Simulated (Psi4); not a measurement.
Here is a job for Psi4.
```
memory 2 GB

molecule mol {
0 1
C    -0.012779    0.005755    0.780914
Cl    0.025913    1.460084   -0.229918
Cl   -0.018729   -1.463320   -0.209102
H    -0.925685    0.023919    1.374053
H     0.880226   -0.003446    1.403808
}

set {
  basis 6-311++g**
  reference rhf
  freeze_core true
}

energy('mp2')
print_variables()
```

Problem. Predict the MP2 correlation energy from MP2/6-311++G** (Psi4).

Solution. -0.4289 Eh

Problem. Predict the number of basis functions from MP2/6-311++G**.

Solution. 96

Problem. Predict the total energy from MP2/6-311++G**.

Solution. -958.4788 Eh
